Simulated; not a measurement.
Values are calculated unless marked as measured or tabulated.
Bi2+, configuration [Xe] 4f14 5d10 6p3 (not the ground configuration). Level of theory: scalar-relativistic Kohn-Sham, BLYP, spin-polarised, spherical densities, finite nucleus; open shells are filled with parallel spins first (spin-orbit coupling, left out, can overturn this in heavy ions); Fermi nuclear charge, rms radius 5.5211 fm (a radial shooting solver on a logarithmic mesh with Libxc functionals).

Normalised radial functions P(r) = r R(r), r in bohr:

r	5d up
0.0009547	0.0000
0.001284	0.0000
0.00174	0.0001
0.002358	0.0001
0.003195	0.0003
0.00433	0.0006
0.005822	0.0013
0.007891	0.0030
0.01069	0.0065
0.01449	0.0141
0.01949	0.0288
0.02641	0.0575
0.03579	0.1077
0.04851	0.1851
0.06574	0.2805
0.08838	0.3515
0.1198	0.3224
0.1623	0.1117
0.22	-0.2442
0.2958	-0.5070
0.4009	-0.3996
0.5433	0.1270
0.7363	0.7381
0.9979	1.0212
1.342	0.8811
1.818	0.5298
2.464	0.2219
3.34	0.0592
4.49	0.0092
6.086	0.0006
8.248	0.0000

5d up: eigenvalue -47.552 eV, 2 radial nodes at r = 0.180, 0.511 bohr, <r> = 1.22 bohr, 90 % of the charge inside 1.83 bohr.

Cost: the calculation behind this needed 0.42 s on one thread (processor not recorded).
